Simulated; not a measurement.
# Energy profile

The step: BH₃O₂ ([OH][BH][OH]) + CH₄O ([CH3][OH]) → CH₅BO₃ ([CH3][O][B]([OH])[OH]) + H₂; bonds formed: B1–O6, H2–H5; bonds broken: B1–H2, H5–O6 (atoms numbered as in the saddle structure below).

B1  (-0.555, -0.705, 0.173)
H2  (-0.109, -1.557, -0.891)
O3  (-0.789, -1.439, 1.323)
O4  (-1.565, 0.119, -0.288)
H5  (0.669, -0.853, -0.700)
O6  (0.863, -0.010, 0.124)
C7  (0.952, 1.343, -0.312)
H8  (-0.020, -1.911, 1.644)
H9  (-2.387, -0.060, 0.172)
H10  (0.378, 1.504, -1.227)
H11  (0.559, 1.997, 0.466)
H12  (2.004, 1.571, -0.484)
(Å)

Electronic energies by CCSD(T) at an estimated basis limit (MP2 extrapolated from triple and quadruple zeta, plus CCSD(T) − MP2 in triple zeta), on PBE0-D4/def2-TZVP structures; CH7BO3, singlet; no counterpoise correction. Basis: def2-TZVPP and def2-QZVPP; cores frozen in the correlated methods. Extrapolation: Hartree–Fock as exp(−7.88 √X), correlation as X^−2.97.

**Question.** Give the profile in kJ/mol, counted from the separated reactants. (To be estimated.)

**Answer.** Computed:
```csv
point,kJ/mol
"separated: BH3O2 (linked as [OH][BH][OH]; B1, H2, O3, O4, H8, H9; singlet) + CH4O (linked as [CH3][OH]; H5, O6, C7, H10, H11, H12; singlet)",0.0
start structure,-19.1
saddle,126.2
end structure,-108.5
"separated: CH5BO3 (linked as [CH3][O][B]([OH])[OH]; B1, O3, O4, O6, C7, H8, H9, H10, H11, H12; singlet) + H2 (H2, H5; singlet)",-104.2
```

The T1 diagnostic stays at or below 0.013.

The step is the kind of ligand exchange by which a precursor binds to a hydroxyl group, or is hydrolysed, in atomic layer deposition of oxides.

For scale, one of the runs: CCSD(T)/def2-TZVPP, 253 basis functions, launched by `dft run in.yaml --threads 8 --pin off --events-out ev --progress --plain --max-ram 19148MiB`. Hardware: 8 CPU threads of an Intel Xeon Platinum 8259CL, shared host. Wall time 67 s; peak host memory 6.1 GiB.
